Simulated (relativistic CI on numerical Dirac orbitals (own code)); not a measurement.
Po LVII: sensitivity of the levels to the model

Base calculation: Dirac-Coulomb-Breit CI, separate exchange-only KLI orbitals for each configuration, QED by a radiative potential, unscaled Slater integrals.

Configurations in the expansion (outside the closed core [Ne]): 3s2 3p6 3d10, 3s2 3p6 3d9 4s, 3s2 3p6 3d9 4p, 3s2 3p6 3d9 4d, 3s2 3p5 3d10 4s, 3s2 3p6 3d9 4f, 3s2 3p5 3d10 4p, 3s2 3p6 3d8 4s2, 3s2 3p5 3d10 4d, 3s2 3p6 3d8 4s 4p, 3s 3p6 3d10 4s, 3s2 3p6 3d9 5s, 3s2 3p5 3d10 4f, 3s2 3p6 3d8 4p2, 3s2 3p6 3d8 4s 4d, 3s2 3p6 3d9 5p, 3s 3p6 3d10 4p, 3s2 3p5 3d9 4s2, 3s2 3p6 3d8 4p 4d, 3s2 3p6 3d9 5d, 3s2 3p6 3d9 5f, 3s2 3p5 3d9 4s 4p, 3s2 3p6 3d9 5g, 3s 3p6 3d10 4d, 3s2 3p6 3d8 4d2, 3s2 3p5 3d9 4p2, 3s2 3p5 3d9 4s 4d, 3s 3p6 3d10 4f, 3s 3p6 3d9 4s2, 3s2 3p5 3d10 5s, 3s2 3p4 3d10 4s2, 3s2 3p6 3d9 6s, 3s2 3p5 3d9 4p 4d, 3s2 3p6 3d9 6p, 3s2 3p5 3d10 5p, 3s2 3p6 3d9 6d. Levels of other configurations are missing.

Variants: (1) valence Slater integrals scaled by 0.9; (2) QED terms removed; (3) Breit term removed. Shifts of the energy above 3s2 3p6 3d10 1S_0, in eV, for the lowest level and the first level of each name with at least 55 % of one term (blank where a level changes its place among those of its configuration and J or its character, or is not in the variant):

| Level | Base | Δ(1) | Δ(2) | Δ(3) |
| --- | --- | --- | --- | --- |
| 3s2 3p6 3d10 1S_0 | 0.00 | 0.00 | 0.00 | 0.00 |
| 3s2 3p6 3d9 4s 3D_3 | 2170.90 | -0.06 | -2.64 | +1.71 |
| 3s2 3p6 3d9 4s 1D_2 | 2173.21 | -0.29 | -2.64 | +1.60 |
| 3s2 3p6 3d9 4s 3D_1 | 2293.67 | -0.09 | -2.94 | +3.82 |
| 3s2 3p6 3d9 4s 3D_2 | 2295.07 | -0.25 | -2.94 | +3.97 |
| 3s2 3p6 3d9 4p 3F°_2 | 2415.50 | -0.02 | -0.67 | +2.10 |
| 3s2 3p6 3d9 4p 3F°_4 | 2494.17 | +0.05 | -0.51 | +1.95 |
| 3s2 3p6 3d9 4p 1P°_1 | 2497.78 | -0.21 | -0.52 | +1.63 |
| 3s2 3p6 3d9 4p 3D°_3 | 2500.41 | -0.57 | -0.51 | +1.70 |
| 3s2 3p6 3d9 4p 3P°_0 | 2613.18 | +0.48 | -0.81 | +3.69 |
| 3s2 3p6 3d9 4d 1P_1 | 2713.99 | +0.45 | -0.13 | +3.51 |
| 3s2 3p6 3d9 4d 3G_5 | 2716.05 | +0.19 | -0.13 | +3.76 |
| 3s2 3p6 3d9 4d 3D_3 | 2720.98 | -0.25 | -0.13 | +3.31 |
| 3s2 3p6 3d9 4d 3F_4 | 2723.26 | -0.51 | -0.13 | +3.37 |

At this charge energies of transitions that change n are usually good to better than 1 %, and those within a shell (Δn = 0) to a few per cent.

Ionisation energy from one configuration of each of the two ions, the ground ones as tabulated or assumed: base 5785.68 eV; Breit term removed 5790.71 eV. The NIST ASD value (theoretical) is 5785 ± 5 eV.

LS names give the leading component of a level, which can be under half, so a name can repeat, a term be missing and a line seem to break the LS rules.

Run times: 4 timed runs behind this took 2.1 to 4.7 s of wall time each, on one thread (processor not recorded).
